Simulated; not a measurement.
Reactions of CH₇BGeS (`CB[S][GeH3]`).

Program: an electronic-structure code. Geometries: PBE0-D4/def2-TZVP. ΔE: electronic, gas phase. CCSD(T)/CBS is the MP2 limit (def2-TZVPP, def2-QZVPP) plus CCSD(T) − MP2 in def2-TZVPP, frozen cores. This one scheme is used for every species. DFT in def2-TZVPP. For Ge outer-core shells are correlated without core-valence functions, which leaves a few kJ/mol of doubt a bond. Scalar relativity is left out up to krypton. One conformer a species, not always the lowest. Close contacts that the SMILES don't draw, and that count in the energies: H···Al 1.95 Å in `CB[NH][AlH2]`.

```tsv
reaction	PBE-D4 (eV)	r2SCAN-D4 (eV)	CCSD/CBS(def2) (eV)	B2PLYP (eV)
`CB[S][GeH3]` + `CBN` → `NB[S][GeH3]` + `CBC`	0.27	0.25	0.25	0.26
`CB[S][GeH3]` + `[F][GeH2][O][SiH3]` → `[F][GeH2][O][GeH3]` + `CBS[SiH3]`	0.53	0.58	0.61	0.60
`CB[S][GeH3]` + `O[Si](O)(Cl)Cl` → `CO[Si](O)(Cl)Cl` + `B[S][GeH3]`	1.05	1.07	1.04	1.01
`CB[S][GeH3]` + `C[SiH2][GeH3]` → `[GeH3][GeH3]` + `CBS[SiH2]C`	-0.30	-0.32	-0.33	-0.32
`CB[S][GeH3]` + H–F → `[F][GeH3]` + `CBS`	-0.08	-0.16	-0.10	-0.22
`CB[S][GeH3]` + `CO[SiH](N)F` → `CBO[SiH](N)F` + `C[S][GeH3]`	-0.82	-0.86	-0.93	-0.91
`CB[S][GeH3]` + `OBF` → `FB[O][GeH3]` + `CBS`	0.26	0.19	0.16	0.12
`CB[S][GeH3]` + `[NH2][AlH2]` → `CB[NH][AlH2]` + `[SH][GeH3]`	-0.23	-0.25	-0.22	-0.20
`CB[S][GeH3]` + `F[CH2][AlH2]` → `F[CH2][AlH][GeH3]` + `CBS`	0.01	0.05	0.08	0.10
`CB[S][GeH3]` + `O[SiH](O)F` → `CBO[SiH](O)F` + `[SH][GeH3]`	-0.35	-0.41	-0.47	-0.48
```

(1) Give the CCSD(T)/CBS values in the same order. (Best estimate.)

Largest T1 diagnostic: 0.014, for `B[S][GeH3]`.

Results:

(1) The program gave: 0.26, 0.59, 1.05, -0.33, -0.06, -0.91, 0.18, -0.22, 0.08, -0.43 eV.

Wall-clock times of runs on species here (2 to 14 atoms): PBE-D4/def2-TZVPP single point (28 runs), 0.2 to 4 s each on 2 to 4 threads, plus one NVIDIA H100 GPU for 2 of the runs; PBE0-D4/def2-TZVP vibrational analysis (22 runs), 1.2 s to 4.5 min each on 2 to 4 threads. They ran on various AMD EPYC, Arm Neoverse and Intel Xeon processors (where recorded). Some hosts and some GPUs were shared, and the program was a development build.
